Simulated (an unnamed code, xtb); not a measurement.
Final energies of H6S2Si2 (drawn as [SiH3][SiH](S)S), multiplicity 1 in kcal/mol relative to the start "force-field geometry of the drawing", each level at its own relaxed geometry (xtb for GFN2-xTB, else the unnamed code in def2-TZVP; the unnamed code runs restricted). Saddle points were followed down their imaginary modes. A star marks a level that ends at another structure (bonds, symmetry or shape) than B3LYP (VWN5)-D3(BJ). An optimiser finds the nearest stationary point, so a lower structure may exist.

The structure taken as zero, at B3LYP (VWN5)-D3(BJ)/def2-TZVP:

```xyz
10

Si    -1.2148    -0.8911     0.0874
Si     0.6521     0.4027     0.6455
S      2.4238    -0.4802    -0.2070
S      0.2903     2.4598     0.1140
H     -1.0249    -2.3022     0.4985
H     -1.3586    -0.8341    -1.3902
H     -2.4437    -0.3470     0.7119
H      0.9432     0.4558     2.0942
H      1.8946    -0.6489    -1.4317
H     -0.1618     2.1851    -1.1223
```
Charge 0, spin multiplicity 1.

| start | ends at B3LYP (VWN5)-D3(BJ) as | GFN2-xTB | B3LYP (VWN5)-D3(BJ) |
|---|---|---|---|
| torsions set: H5-Si1-Si2-S3 = -60 deg, S4-Si2-S3-H9 = -120 deg, S3-Si2-S4-H10 = 60 deg | same bonds (Cs); against the zero: nearly the same geometry | -1.1* | 0.0 |
| torsions set: H5-Si1-Si2-S3 = -120 deg, S4-Si2-S3-H9 = 180 deg, S3-Si2-S4-H10 = -60 deg | same bonds (C1); against the zero: sorted bond angles differing by up to 8°; H–S–Si–Si torsions 77/176° against 48° | -1.1* | 0.9 |
| force-field geometry of the drawing | same bonds (Cs) | 0.0 | 0.0 |

* torsions set: H5-Si1-Si2-S3 = -60 deg, S4-Si2-S3-H9 = -120 deg, S3-Si2-S4-H10 = 60 deg, GFN2-xTB: same bonds (C1); against B3LYP (VWN5)-D3(BJ): sorted bond angles differing by up to 12°; H–S–Si–S torsions 19/176° against 77°.
* torsions set: H5-Si1-Si2-S3 = -120 deg, S4-Si2-S3-H9 = 180 deg, S3-Si2-S4-H10 = -60 deg, GFN2-xTB: same bonds (C1); against B3LYP (VWN5)-D3(BJ): another conformation, H–S–Si–S torsions 19/176° against 65/166°.
